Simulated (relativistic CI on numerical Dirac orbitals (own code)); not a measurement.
# Level scheme of U⁶⁹⁺

Calculated at this level of theory: Dirac-Coulomb-Breit CI, KLI orbitals optimised for each configuration, model QED (radiative potential, 1s self-energy scaled to tabulated hydrogen-like ionisation energies), unscaled Slater integrals (own radial code, finite nucleus).

Configuration list (outside the closed core [Ne]): 3s2 3p6 3d5, 3s2 3p5 3d6, 3s2 3p4 3d7, 3s 3p6 3d6, 3p6 3d7, 3s 3p5 3d7, 3s2 3p6 3d4 4s, 3s2 3p6 3d4 4p, 3s2 3p4 3d6 4s, 3s2 3p5 3d5 4s, 3s2 3p6 3d4 4f, 3s2 3p6 3d3 4s2, 3s 3p6 3d5 4s. Levels of other configurations are missing.

The lowest level is 3s2 3p6 3d5 2D_5/2, with 28 % of that term; Hund's rules for 3s2 3p6 3d5 give 6S with J = 5/2, of which the calculation keeps J, while another term leads.

```csv
No.,Configuration,Term,J,E (10³ cm⁻¹),%,Next component (%)
1,3s2 3p6 3d5,2D,5/2,0.0,28,22 4P
2,3s2 3p6 3d5,6S,5/2,1472.4,29,24 4P
3,3s2 3p6 3d5,4G,7/2,1587.2,29,27 2F
4,3s2 3p6 3d5,2H,11/2,1591.6,47,28 4G
5,3s2 3p6 3d5,4D,3/2,1615.1,36,26 4P
6,3s2 3p6 3d5,2G,9/2,1663.6,37,23 4F
7,3s2 3p6 3d5,2D,5/2,1712.2,41,22 2F
8,3s2 3p6 3d5,2F,7/2,1756.2,39,37 2G
9,3s2 3p6 3d5,2S,1/2,1774.5,37,32 4P
10,3s2 3p6 3d5,2D,3/2,1970.7,67,15 4F
11,3s2 3p6 3d5,6S,5/2,3046.2,40,26 4G
12,3s2 3p6 3d5,4G,11/2,3137.1,51,48 2I
13,3s2 3p6 3d5,4D,7/2,3143.1,52,43 4G
14,3s2 3p6 3d5,4G,9/2,3161.8,66,34 2G
15,3s2 3p6 3d5,2I,13/2,3183.2,100,
16,3s2 3p6 3d5,4D,1/2,3232.6,79,19 2S
17,3s2 3p6 3d5,4P,3/2,3239.6,54,36 4F
18,3s2 3p6 3d5,2F,5/2,3247.1,42,34 4D
19,3s2 3p6 3d5,2H,9/2,3298.2,54,46 4F
20,3s2 3p6 3d5,2G,7/2,3325.3,61,36 2F
21,3s2 3p6 3d5,2D,3/2,3351.2,81,18 4D
22,3s2 3p6 3d5,4F,5/2,3357.9,66,26 2D
23,3s2 3p6 3d5,2G,7/2,3422.9,49,31 2F
24,3s2 3p6 3d5,4P,1/2,3428.3,51,45 2P
25,3s2 3p6 3d5,2G,9/2,3521.4,82,10 4F
26,3s2 3p6 3d5,2P,3/2,3693.8,74,23 2D
27,3s2 3p6 3d5,2D,5/2,3744.5,83,9 2F
28,3s2 3p6 3d5,4P,5/2,4737.1,32,24 2F
29,3s2 3p6 3d5,2F,7/2,4837.9,28,24 4G
30,3s2 3p6 3d5,2H,11/2,4843.5,52,27 2I
31,3s2 3p6 3d5,4D,3/2,4873.0,33,26 2D
32,3p5 3d6(3F),4G°,11/2,4903.1,44,27 6F°
33,3s2 3p6 3d5,2G,9/2,4924.4,47,21 4F
34,3s2 3p6 3d5,2D,5/2,4977.2,54,23 2F
35,3p5 3d6(1D),2D°,5/2,4993.3,32,23 4P°
36,3p5 3d6(3F),4F°,9/2,5011.2,39,25 2G°
37,3s2 3p6 3d5,2G,7/2,5017.1,46,37 2F
38,3p5 3d6(3P),4D°,7/2,5056.1,39,25 2F°
39,3s2 3p6 3d5,2S,1/2,5082.1,40,37 2P
40,3p5 3d6(1D),2P°,1/2,5124.1,43,21 4D°
41,3s2 3p6 3d5,2D,3/2,5266.1,73,15 2P
42,3p5 3d6(3F),4D°,7/2,5282.5,30,29 2F°
43,3p5 3d6(1S),2P°,3/2,5357.4,37,18 4D°
44,3p5 3d6(3F),2D°,5/2,5501.7,28,21 2F°
45,3p5 3d6(1S),2P°,3/2,5512.6,26,23 2D°
46,3p5 3d6(5D),6F°,11/2,6441.2,46,20 2H°
47,3p5 3d6(5D),6F°,9/2,6456.3,40,18 4F°
48,3p5 3d6(3G),4H°,13/2,6485.4,68,23 4I°
49,3s2 3p6 3d5,2D,5/2,6515.9,34,23 2F
50,3p5 3d6(3P),4P°,5/2,6544.3,24,17 2F°
51,3p5 3d6(3F),2D°,3/2,6548.2,30,25 4F°
52,3p5 3d6(3F),4F°,7/2,6550.8,34,21 6D°
53,3p5 3d6(3H),4I°,15/2,6566.1,66,34 2K°
54,3p5 3d6(5D),6D°,9/2,6573.8,22,20 4F°
55,3p5 3d6(3G),2F°,7/2,6595.3,36,18 4D°
56,3p5 3d6(3P),4P°,1/2,6642.5,33,25 4D°
57,3p5 3d6(3H),2I°,13/2,6654.1,46,43 4H°
58,3p5 3d6(3G),4G°,11/2,6666.6,40,26 4H°
59,3p5 3d6(1F),2G°,9/2,6671.8,32,28 4F°
60,3p5 3d6(3F),4D°,3/2,6682.4,25,24 2P°
61,3p5 3d6(3P),4D°,7/2,6713.8,31,17 2F°
62,3p5 3d6(3P),4D°,5/2,6766.8,21,17 2F°
63,3p5 3d6(3F),4G°,9/2,6811.8,36,35 2G°
64,3p5 3d6(5D),4D°,5/2,6821.9,40,14 2F°
65,3p5 3d6(1S),2P°,3/2,6828.6,31,27 4D°
66,3p5 3d6(1G),2H°,11/2,6888.3,58,24 4G°
67,3p5 3d6(1F),2F°,7/2,6893.5,40,23 2G°
68,3p5 3d6(1F),2F°,5/2,6910.4,27,19 2D°
69,3s2 3p5 3d6,4D°,7/2,6918.4,23,21 2F°
70,3p5 3d6(3P),2D°,3/2,6934.7,40,16 4P°
```

Energies count from the lowest computed level; ° marks odd parity. Percentages are summed over parent terms; the parents shown are those of the largest component, closed shells are left out there.

The mean weight of the leading LS term, summed over parents, in these 70 levels is 45 %, and that of the leading jj configuration (from the same eigenvectors) 99 %, so the LS labels are nominal.

At this charge energies of transitions that change n are usually good to better than 1 %, and those within a shell (Δn = 0) to a few per cent.

LS names give the leading component of a level, which can be under half, so a name can repeat, a term be missing and a line seem to break the LS rules.

Run time: the calculation behind this took 2.2 s of wall time on one thread (processor not recorded).
